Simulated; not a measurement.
Task: All-electron atom: Po3+ in [Hg] 6p1. All-electron calculation, Dirac Kohn-Sham, PW91, spin-unpolarised, spherical densities, finite nucleus; open shells fill j = l - 1/2 first; Fermi nuclear charge, rms radius 5.5628 fm. Program: a radial shooting solver on a logarithmic mesh with Libxc functionals. Some entries of the table are withheld. Estimate them.

orbital  occ.  eigenvalue (eV)  <r> (bohr)  r(max) (bohr)
1s1/2       2        -93070.99     0.01554            (1)
2s1/2       2        -16807.34     0.06468        0.05548
2p1/2       2        -16166.09     0.05291            (2)
2p3/2       4        -13709.36     0.06208            (3)
3s1/2       2        -4100.392      0.1681         0.1562
3p1/2       2              (4)      0.1587         0.1452
3p3/2       4              (5)      0.1754         0.1612
3d3/2       4        -2775.527      0.1521            (6)
3d5/2       6        -2658.959      0.1571            (7)
4s1/2       2        -975.4764      0.3700         0.3501
4p1/2       2        -847.4411      0.3704         0.3472
4p3/2       4        -710.4853      0.4052         0.3793
4d3/2       4        -501.7465      0.4079         0.3696
4d5/2       6        -476.1877      0.4189         0.3793
4f5/2       6        -204.7071      0.4260         0.3324
5s1/2       2        -199.8815      0.8100         0.7540
4f7/2       8        -198.7262      0.4320         0.3368
5p1/2       2        -154.7231      0.8589         0.7867
5p3/2       4        -127.5247      0.9460         0.8619
5d3/2       4         -63.6465       1.143         0.9807
5d5/2       6         -60.1568       1.181          1.010
6s1/2       2         -43.3063       1.932          1.745
6p1/2       1         -32.4565       2.213          1.967
6p3/2       0         -28.8297       2.437          2.173

Result: 
(1) 1s1/2 r(max) (bohr): 0.009480
(2) 2p1/2 r(max) (bohr): 0.04040
(3) 2p3/2 r(max) (bohr): 0.04835
(4) 3p1/2 eigenvalue (eV): -3808.176
(5) 3p3/2 eigenvalue (eV): -3256.243
(6) 3d3/2 r(max) (bohr): 0.1249
(7) 3d5/2 r(max) (bohr): 0.1293

Timing: the calculation behind this needed 0.23 s of wall time on one thread (processor not recorded).
